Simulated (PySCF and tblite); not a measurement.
Values are calculated unless marked as measured or tabulated.
C₆H₁₁Br, numbered as in [Br:1][CH:2]1[CH2:3][CH2:4][CH2:5][CH2:6][CH2:7]1.

First level. Search: ETKDG and KDG, MMFF94s, GFN2-xTB, 150 starts; geometries at GFN2-xTB. Free energies are PBE0-D3(BJ)/pcSseg-1 (IEF-PCM, chloroform) single points with GFN2-xTB rigid-rotor and vibrational terms (modes under about 100 cm⁻¹ blended into free rotors). Symmetry numbers and mirror images are counted. Conformers within 2.5 kcal/mol (GFN2-xTB free energy) were kept, 4 at most. GIAO shieldings: PBE0/pcSseg-1 (IEF-PCM, chloroform). Shifts are against TMS (¹H), TMS (¹³C) at the same level; of two unlike H on one atom, a is the less shielded. Run with PySCF (density fitting) and tblite.

It gives, at 298.15 K, with 2 conformers (largest weight 57 %): ¹H: 4.49 (H2, 1H), 2.13 (H3a/H7a, 2H), 1.98 (H4a/H6a, 2H), 1.89 (H3b/H7b, 2H), 1.46 (H4b/H6b, 2H), 1.46 (H5a, 1H), 1.45 (H5b, 1H) ppm. ¹³C: 69.5 (C2), 41.9 (C3/C7), 29.8 (C5), 29.2 (C4/C6) ppm.

Second level: GFN2-xTB geometries, energies TPSS-D3(BJ)/def2-SVP (IEF-PCM, acetone), shieldings PW91/pcSseg-1 (IEF-PCM, acetone), on up to 4 of the same conformers.

Q: How do the averaged shifts change?

A: 
```csv
signal,first,second,change (ppm)
H2,4.49,4.65,0.16
H3a/H7a,2.13,2.28,0.16
H3b/H7b,1.89,1.92,0.03
H4a/H6a,1.98,2.06,0.08
H4b/H6b,1.46,1.57,0.11
H5a,1.46,1.58,0.12
H5b,1.45,1.46,0.02
C2,69.5,74.1,4.6
C3/C7,41.9,45.3,3.4
C4/C6,29.2,32.7,3.5
C5,29.8,32.2,2.4
```

The largest weight becomes 67 %.

Spin–orbit effects of the heavy atoms on shieldings are missing. At a carbon that bears Br the missing effect is some 10 ppm, beside I tens of ppm. Shifts are unscaled: against experiment ¹³C can be off by 15 ppm or more and ¹H by 0.8 ppm.
